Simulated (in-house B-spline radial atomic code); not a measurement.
Ionisation energies along the 72-electron series, configuration [Xe] 4f14 5d4, as differences of self-consistent energies. NIST's values go from ground level to ground level; the uncertainty of those that are theory runs from under 0.1 % in few-electron ions to several per cent in heavy many-electron ones. Computed with a B-spline radial code for spherical atoms: non-relativistic Hartree-Fock, average of the configuration, point nuclei.

For ions that NIST doesn't list, the configuration is carried over from the isoelectronic series.

This level leaves out relativity, spin-orbit splitting included, which matters for heavy ions.

```
  ion  configuration after  ionisation energy (eV)  IE/(q+1)² (eV)  -ε less Coulomb ΔSCF (eV)  tabulated value (eV)    tabulated kind  computed minus tabulated (eV)
Db33+        [Xe] 4f14 5d3                  1073.1         0.92825                    0.74668                  1089  tabulated theory                          -15.9
Sg34+        [Xe] 4f14 5d3                       ?               ?                          ?                     ?  tabulated theory                              ?
Bh35+        [Xe] 4f14 5d3                       ?               ?                          ?                     ?  tabulated theory                              ?
Hs36+        [Xe] 4f14 5d3                  1233.8         0.90124                    0.75411                  1253  tabulated theory                          -19.2
Mt37+        [Xe] 4f14 5d3                  1289.6         0.89308                    0.75654                  1311  tabulated theory                          -21.4
Ds38+        [Xe] 4f14 5d3                  1346.5          0.8853                    0.75895                  1369  tabulated theory                          -22.5
Rg39+        [Xe] 4f14 5d3                       ?               ?                          ?                     -                 -                              -
Cn40+        [Xe] 4f14 5d3                  1463.7         0.87075                    0.76369                     -                 -                              -
Fl42+        [Xe] 4f14 5d3                  1585.4         0.85742                    0.76832                     -                 -                              -
Mc43+        [Xe] 4f14 5d3                  1647.9         0.85117                    0.77059                     -                 -                              -
Lv44+        [Xe] 4f14 5d3                  1711.5         0.84517                    0.77284                     -                 -                              -
Ts45+        [Xe] 4f14 5d3                  1776.2          0.8394                    0.77505                     -                 -                              -
Og46+        [Xe] 4f14 5d3                  1842.0         0.83385                    0.77724                     -                 -                              -
```

Fill in the row of Sg34+.

ionisation energy (eV): 1125.5; IE/(q+1)² (eV): 0.91879; -ε less Coulomb ΔSCF (eV): 0.74918; tabulated value (eV): 1143; computed minus tabulated (eV): -17.5.

Fill in the row of Bh35+.

ionisation energy (eV): 1179.1; IE/(q+1)² (eV): 0.9098; -ε less Coulomb ΔSCF (eV): 0.75166; tabulated value (eV): 1197; computed minus tabulated (eV): -17.9.

Fill in the row of Rg39+.

ionisation energy (eV): 1404.6; IE/(q+1)² (eV): 0.87786; -ε less Coulomb ΔSCF (eV): 0.76133.

Run times: 26 timed runs behind this needed 0.06 to 0.13 s of wall time each (median 0.11 s), on one thread (processor not recorded).
